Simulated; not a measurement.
Values are calculated unless marked as measured or tabulated.
All-electron atom: Ir2+ in [Kr] 4d10 4f14 5s2 5p5 5d7 5f1 (not the ground configuration).

Level of theory: scalar-relativistic Kohn-Sham, OLYP, spin-polarised, spherical densities, finite nucleus; open shells are filled with parallel spins first (spin-orbit coupling, left out, can overturn this in heavy ions); Fermi nuclear charge, rms radius 5.4032 fm (a radial shooting solver on a logarithmic mesh with Libxc functionals).

Energy parts (hartree):
part                       energy
total                 -17826.9178
kinetic                19809.7550
electron-nucleus      -44149.9787
Hartree                 6865.0188
exchange-correlation    -351.7130

Orbitals (lengths in bohr, moments of r in powers of bohr; r(90%) holds 90 % of the orbital's charge):
| orbital | occ. | eigenvalue (hartree) | <r^4> | r(90%) | <r^2> | <1/r> |
|---|---|---|---|---|---|---|
| 1s up | 1 | -2797.472 | 4.814e-07 | 0.0318 | 0.0004197 | 92.14 |
| 1s down | 1 | -2797.467 | 4.814e-07 | 0.0318 | 0.0004197 | 92.14 |
| 2s up | 1 | -490.5524 | 0.00007124 | 0.114 | 0.006418 | 21.59 |
| 2s down | 1 | -490.5411 | 0.00007124 | 0.114 | 0.006418 | 21.59 |
| 2p up | 3 | -426.4971 | 0.00005699 | 0.108 | 0.005363 | 19.36 |
| 2p down | 3 | -426.4857 | 0.00005699 | 0.108 | 0.005363 | 19.36 |
| 3s up | 1 | -115.5928 | 0.002591 | 0.279 | 0.04148 | 8.003 |
| 3s down | 1 | -115.5860 | 0.002591 | 0.279 | 0.04148 | 8.003 |
| 3p up | 3 | -96.85153 | 0.002820 | 0.286 | 0.04242 | 7.339 |
| 3p down | 3 | -96.84393 | 0.002820 | 0.286 | 0.04242 | 7.339 |
| 3d up | 5 | -76.20817 | 0.002168 | 0.269 | 0.03513 | 6.921 |
| 3d down | 5 | -76.19816 | 0.002168 | 0.269 | 0.03513 | 6.921 |
| 4s up | 1 | -25.50395 | 0.05912 | 0.607 | 0.2022 | 3.420 |
| 4s down | 1 | -25.49123 | 0.05909 | 0.607 | 0.2022 | 3.419 |
| 4p up | 3 | -19.35206 | 0.07889 | 0.654 | 0.2306 | 3.097 |
| 4p down | 3 | -19.33961 | 0.07873 | 0.653 | 0.2304 | 3.097 |
| 4d up | 5 | -11.79272 | 0.1116 | 0.714 | 0.2643 | 2.769 |
| 4d down | 5 | -11.77748 | 0.1109 | 0.713 | 0.2637 | 2.770 |
| 5s up | 1 | -4.67434 | 1.634 | 1.39 | 1.062 | 1.383 |
| 5s down | 1 | -4.57253 | 1.610 | 1.39 | 1.053 | 1.392 |
| 4f up | 7 | -3.37940 | 0.2585 | 0.866 | 0.3485 | 2.321 |
| 4f down | 7 | -3.35440 | 0.2489 | 0.858 | 0.3436 | 2.329 |
| 5p up | 3 | -3.06976 | 2.970 | 1.62 | 1.410 | 1.180 |
| 5p down | 2 | -2.95303 | 2.961 | 1.61 | 1.404 | 1.186 |
| 5d up | 5 | -1.23341 | 11.27 | 2.26 | 2.607 | 0.8595 |
| 5d down | 2 | -1.11709 | 13.26 | 2.35 | 2.763 | 0.8459 |
| 6s up | 0 | -0.97250 | 58.51 | 3.40 | 6.299 | 0.5428 |
| 6s down | 0 | -0.92809 | 71.37 | 3.60 | 6.979 | 0.5098 |
| 6p up | 0 | -0.64478 | 156.5 | 4.40 | 10.17 | 0.4251 |
| 6p down | 0 | -0.64063 | 166.5 | 4.44 | 10.74 | 0.4011 |
| 6d up | 0 | -0.34372 | 898.3 | 6.75 | 25.03 | 0.2605 |
| 5f up | 1 | -0.23386 | 1588 | 7.86 | 31.60 | 0.2275 |

The highest occupied level is 5f up at -6.364 eV. The configuration is held as typed, so some empty levels lie below it. Summed over all electrons, <r^2> = 69.32 bohr^2, which gives a Langevin (diamagnetic) susceptibility term of -54.9 x 10^-6 cm^3/mol. The electron density at the nucleus is 1.949e+06 e/bohr^3 (large components only).

The calculation behind this took 0.34 s (wall time) on one thread of Arm Neoverse V2. The host was shared with other jobs, which can slow a run.
